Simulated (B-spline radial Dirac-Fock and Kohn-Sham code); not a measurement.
# Auger decay of the 2p1/2 hole in Th⁺

System: the Th⁺ ion, configuration [Rn] 6d1 7s2.

The run's input, task.json:

```json
{"items": [{
  "Z": 90,
  "q": 1,
  "cfg": [[1, 0, 2], [2, 0, 2], [2, 1, 6], [3, 0, 2], [3, 1, 6], [3, 2, 10], [4, 0, 2], [4, 1, 6], [4, 2, 10], [4, 3, 14], [5, 0, 2], [5, 1, 6], [5, 2, 10], [6, 0, 2], [6, 1, 6], [6, 2, 1], [7, 0, 2]],
  "A": 232,
  "rrms": 5.7848,
  "do": ["binding", "quiet", "decay"],
  "holes": ["K", "L1", "L2", "L3", "M1", "M2", "M3", "M4", "M5", "N1", "N2", "N3", "N4", "N5", "N6", "N7"]
}]}
```

Command: `python xray_run.py task.json out`

Model: a relativistic independent-particle model: LDA orbitals of the hole state, radiative multipoles to third order, Auger rates from the Coulomb interaction with a continuum orbital, Dirac-Fock energies. Program: a radial finite-basis atomic code. Kinetic energies are configuration averages from the vacuum level; the two-hole energies are estimated from single-hole states.

```tsv
transition	kinetic energy (eV)	width (meV)	share (%)
L2-L3N2	2142.2	241	6.1
L2-L3N3	2352.7	54.9	1.4
L2-L3N4	2605.8	275	7.0
L2-L3N5	2646.3	68.7	1.7
L2-L3O2	3113.5	51.8	1.3
L2-L3O4	3259.6	50.4	1.3
L2-M1M2	9567.1	134	3.4
L2-M2M2	9899.6	131	3.3
L2-M2M3	10698.6	335	8.5
L2-M2M4	11259.6	155	3.9
L2-M2M5	11408.7	231	5.9
L2-M3M4	12040.3	187	4.8
L2-M4M4	12590.6	137	3.5
L2-M4M5	12749.1	560	14.2
L2-M2N2	13613.7	55.9	1.4
L2-M2N3	13818.8	83.5	2.1
L2-M2N4	14073.3	37.1	0.9
L2-M2N5	14111.6	55.4	1.4
L2-M3N2	14395.5	56.5	1.4
L2-M3N4	14857.5	37.3	0.9
L2-M4N3	15163.4	43.5	1.1
L2-M4N4	15418.9	54.6	1.4
L2-M4N5	15455.8	123	3.1
L2-M5N4	15575.8	90.1	2.3
```

The listed channels hold 83 % of the non-radiative rate. Summed by principal shells, of 3.94 eV in all: LMM 49.6 %, LMN 21.3 %, LLN 17.6 %, LMO 4.1 %, LLO 3.4 %, LNN 2.2 %.

Values without a named source are computed, but for edge energies of neutral atoms, which are taken from tables.
